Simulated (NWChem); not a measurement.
```tsv
	SMILES	formula	geometry optimised at
A	C#C[C@@H](C)N	C4H7N	PBE0/def2-SVP
B	O[SiH2]C(F)F	CH4F2OSi	B3LYP/6-31G* (spherical d)
C	OC[SiH](F)F	CH4F2OSi	B3LYP/6-31G* (spherical d)
D	O[Si@@H](F)CF	CH4F2OSi	B3LYP/6-31G* (spherical d)
```

**Question.** Rank by dipole moment, lowest first, as NWChem gives it at LDA (Slater exchange, VWN5)/def2-TZVP. Flexible species stand in one conformer each, which need not be the lowest.

**Answer.** B (1.18 D), A (1.55 D), D (2.00 D), C (2.80 D)
